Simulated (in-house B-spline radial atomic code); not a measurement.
**Binding energies in Bh II (Bh+)**

NIST's tabulated ground configuration is [Rn] 5f14 6d4 7s2; each binding energy is the energy of the ion with one electron taken from that subshell, relaxed, less that of the parent. Method: Dirac-Hartree-Fock, average of configuration, Fermi nucleus of rms radius 5.97332 fm. Calculated with a radial B-spline atomic code at the basis-set limit. Energies include first-order Breit, QED and recoil terms.

```tsv
subshell	X-ray name	binding energy (eV)	-ε (eV)	relaxation (eV)
1s	K	168853	170250.4	124.7
2s	L1	33794.6	34064.1	75.0
2p1/2	L2	32749.5	33033.1	82.4
2p3/2	L3	24466.9	24636.2	72.1
3p1/2	M2	8540.7	8630.8	46.6
3p3/2	M3	6545.2	6606.6	40.9
4s	N1	2554.3	2588.8	23.3
4p1/2	N2	2324.2	2359.0	23.7
4p3/2	N3	1762.2	1787.5	20.7
4f5/2	N6	842.3	864.4	22.0
4f7/2	N7	815.6	836.7	21.6
5s	O1	648.5	662.6	11.1
5p1/2	O2	548	561.6	10.9
5p3/2	O3	396.2	406.1	9.0
6s	P1	118.8	122.9	3.5
6p1/2	P2	83.26	86.93	3.20
6p3/2	P3	54.39	56.63	2.16
5f5/2	-	54.37	60.25	6.10
5f7/2	-	50.38	55.94	5.86
7s	-	16.69	17.14	0.38
6d	-	16.6	17.56	1.00
```

Relaxation = -ε minus the binding energy without Breit, QED and recoil terms.

Emission lines follow as differences of binding energies, with λ = 12398.42 eV·Å / E:

```csv
line,holes,energy (eV),wavelength (Å)
K-L3,1s → 2p3/2,144385.7,0.08587
K-L2,1s → 2p1/2,136103.1,0.091096
K-M3,1s → 3p3/2,162307.4,0.076389
L1-M3,2s → 3p3/2,27249.4,0.455
```

**Question.** What screening constant σ does Moseley's law, E = (3/4)·13.6057 eV·(Z - σ)², need for K-L3?

**Answer.** σ = -11.95.

Moseley's non-relativistic formula needs a falling, then negative, screening constant for heavy elements, because relativity binds the 1s electron more strongly than the formula allows.

**Question.** What does it cost to remove both a 3p3/2 and a 5s electron?

**Answer.** 7224.8 eV, which is 31.17 eV more than the two single binding energies together.

**Question.** What does it cost to remove both a 3p1/2 and a 5f7/2 electron?

**Answer.** 8612.3 eV, which is 21.21 eV more than the two single binding energies together.

**Question.** What does it cost to remove both a 2s and a 3p1/2 electron?

**Answer.** 42523 eV, which is 187.8 eV more than the two single binding energies together.

Cost: 42 timed runs behind this took 2 to 2.8 s of wall time each (median 2.1 s), on one thread (processor not recorded).
